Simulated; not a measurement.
Bi3+, 80 electrons, occupied as [Kr] 4d10 4f14 5s2 5p5.75 5d10 6s2 5f0.25 (fractional occupations, a model configuration). Method: scalar-relativistic Kohn-Sham, r2SCAN, spin-unpolarised, spherical densities, finite nucleus; meta-GGA in the generalised Kohn-Sham scheme; Fermi nuclear charge, rms radius 5.5211 fm; computed with a radial shooting solver on a logarithmic mesh with Libxc functionals.

Radial electron density D(r) = 4 pi r^2 rho(r):

| r (bohr) | D(r) (e/bohr) |
|---|---|
| 0.001845 | 30.23 |
| 0.002147 | 36.60 |
| 0.00252 | 44.34 |
| 0.002957 | 53.15 |
| 0.00347 | 62.89 |
| 0.004072 | 73.32 |
| 0.004741 | 83.49 |
| 0.005564 | 93.88 |
| 0.006529 | 103.2 |
| 0.007662 | 110.6 |
| 0.00892 | 115.0 |
| 0.01047 | 116.5 |
| 0.01228 | 114.7 |
| 0.01441 | 110.5 |
| 0.01692 | 105.7 |
| 0.01969 | 103.1 |
| 0.02311 | 105.0 |
| 0.02712 | 113.4 |
| 0.03182 | 127.5 |
| 0.03735 | 143.6 |
| 0.04348 | 155.1 |
| 0.05102 | 157.7 |
| 0.05987 | 149.0 |
| 0.07026 | 134.4 |
| 0.08245 | 124.3 |
| 0.09599 | 126.3 |
| 0.1126 | 138.7 |
| 0.1322 | 148.5 |
| 0.1551 | 141.4 |
| 0.182 | 117.2 |
| 0.2119 | 93.13 |
| 0.2487 | 84.14 |
| 0.2919 | 92.53 |
| 0.3425 | 100.6 |
| 0.4019 | 92.39 |
| 0.4679 | 70.99 |
| 0.5491 | 47.57 |
| 0.6444 | 33.41 |
| 0.7562 | 27.98 |
| 0.8874 | 25.06 |
| 1.033 | 20.92 |
| 1.212 | 15.30 |
| 1.423 | 10.03 |
| 1.669 | 6.089 |
| 1.944 | 3.566 |
| 2.281 | 1.863 |
| 2.676 | 0.8581 |
| 3.141 | 0.3474 |
| 3.686 | 0.1382 |
| 4.291 | 0.06856 |
| 5.035 | 0.03946 |
| 5.909 | 0.02164 |
| 6.934 | 0.009452 |
| 8.138 | 0.003008 |
| 9.473 | 0.0007143 |
| 11.12 | 0.0001027 |

D(r) has 4 maxima, at r = 0.0104, 0.0486, 0.135, 0.345 bohr, and minima at 0.0202, 0.0865, 0.245 bohr, inside which lie 1.86, 10.93, 29.96 electrons.

Cost: the run behind this took 0.15 s on one thread (processor not recorded).
